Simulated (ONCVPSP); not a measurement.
Building the ONCV potential for caesium (PBE, scalar-relativistic).

* Element: Cs
* Generator: ONCVPSP 4.0.1
* Type: optimised norm-conserving Vanderbilt (ONCV)
* Functional: PBE
* Relativity: scalar-relativistic
* Frozen core: [Kr] 4d10
* Valence charge: 9
* Reference configuration: 5s2 5p6 6s0.75 6p0.25
* Partial waves: 5s+6s: rc 2.35 bohr, ncon 4, nbas 7, qcut 6.7 1/bohr, 2 projectors; 5p+6p: rc 2.80 bohr, ncon 5, nbas 9, qcut 5.7 1/bohr, 2 projectors; d scattering state at 0.05 Ha: rc 2.20 bohr, ncon 3, nbas 8, qcut 3.8 1/bohr, 2 projectors, debl 1.4 Ha
* Local potential: polynomial inside 1.70 bohr (lpopt 5, dvloc0 6 Ha)
* Core correction: none

All-electron outer shells of the reference configuration (PBE, scalar-relativistic, ld1.x):

| shell | level (eV) | outermost node (bohr) | outermost maximum (bohr) |
| --- | --- | --- | --- |
| 4d | -74.58 | 0.33 | 0.72 |
| 5s | -27.06 | 0.82 | 1.54 |
| 5p | -13.84 | 0.89 | 1.79 |
| 6s | -2.25 | 2.11 | 4.74 |
| 6p | -0.90 | 2.60 | 6.72 |

Task: Does the generator finish with these settings?

Result: No. ONCVPSP 4.0.1 stopped with "ERROR pspot: first pseudo wave function has node, program will stop": the optimised pseudo-wave of the first projector has a node, so the radial equation cannot be inverted for a potential. It happened in the s channel.

The ONCVPSP run behind this lasted 0.27 s of wall time on one thread (processor not recorded).
